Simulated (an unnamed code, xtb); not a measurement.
# C3H7NSSi: 5 structures ranked

5 gas-phase structures of C3H7NSSi, from a drawn sample of its isomers (lower ones may exist). Each was relaxed with GFN2-xTB; where two conformers were screened, the lower at r2SCAN-D4/def2-SVP is listed:

A. `C[Si@@H](C#N)CS`, a singlet
B. `C[Si](C)(S)C#N`, a singlet
C. `C[Si@@H](S)CC#N`, a singlet
D. `N#CC[SiH2]CS`, a singlet
E. `C[SiH2][C@@H](S)C#N`, a singlet

**Question.** Estimate their order in r2SCAN-D4/def2-SVP energy at these geometries, lowest first.

**Answer.** Calculated order at r2SCAN-D4/def2-SVP: B (0.0), C (41.1), A (120.5), D (169.2), E (171.1) kJ/mol. Less than 1 kcal/mol parts D and E, so the order within that pair means little.

Energies above the lowest of each column, in kJ/mol; the last columns are at B3LYP/def2-SVP geometries and were run for some of them only (a dash: not run or not comparable):

```tsv
structure	GFN2-xTB	HF/STO-3G	r2SCAN-D4/def2-SVP	B3LYP/def2-SVP	CCSD(T)/def2-SVP + ΔMP2/def2-TZVPP
B	56.0	0.0	0.0	0.0	0.0
C	0.0	75.2	41.1	40.9	52.1
A	131.4	93.5	120.5	113.1	118.2
D	86.1	170.0	169.2	–	–
E	87.9	167.9	171.1	–	–
```

CCSD(T)/def2-SVP + ΔMP2/def2-TZVPP puts B lowest of those it was run on; GFN2-xTB picks C. Flexible structures stand in one conformer each, not always the lowest. Frequencies (GFN2-xTB) were run for A, B, C alone. ΔMP2 is the change of the MP2 energy from the smaller to the larger basis.

Over these structures GFN2-xTB departs from r2SCAN-D4/def2-SVP by 49.2 kJ/mol on average once a common shift is removed. The r2SCAN-D4/def2-SVP energy: about 1.5 s on a shared host (unnamed code).

Hardware used for the timed runs behind this: 2 threads of Intel Xeon 6975P-C (Granite Rapids). The machines were shared with other jobs. The unnamed code was a development build.
